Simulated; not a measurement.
Species: Mc. Configuration: [Rn] 5f14 6d10 7s2 7p3 (a chosen configuration; the ground configuration is not known). Method: scalar-relativistic Kohn-Sham, OLYP, spin-polarised, spherical densities, point nucleus; open shells are filled with parallel spins first (spin-orbit coupling, left out, can overturn this in heavy ions); computed with a radial shooting solver on a logarithmic mesh with Libxc functionals.

X-ray form factor f0, the Fourier transform of the density (f0(0) = 115):

sin(theta)/lambda (1/angstrom)  f0 (electrons)
0.05                                   113.354
0.1                                    109.219
0.15                                   103.978
0.2                                     98.492
0.25                                    93.123
0.3                                     88.014
0.4                                     78.802
0.5                                     70.995
0.6                                     64.411
0.8                                     53.960
1                                       46.119
1.25                                    38.936
1.5                                     33.696
2                                       25.950

The calculation behind this took 0.43 s on one thread (processor not recorded).
